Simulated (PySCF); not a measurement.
Isomers of C3H2O. All species are isolated molecules in the gas phase. Strings in code marks are SMILES.

Computed with B3LYP-D3(BJ)/def2-TZVP (PySCF). B3LYP has the VWN-RPA correlation part, as in Gaussian. 

```tsv
species	HOMO–LUMO gap (eV)	dipole moment (D)	HOMO (eV)
`C#CC=O`	5.52	…	-7.95
`C=C=C=O`	3.69	…	-6.66
`O=c1cc1`	5.34	4.23	-6.79
```

What belongs in the gaps?


- `C#CC=O`, dipole moment (D): 2.95
- `C=C=C=O`, dipole moment (D): 2.51
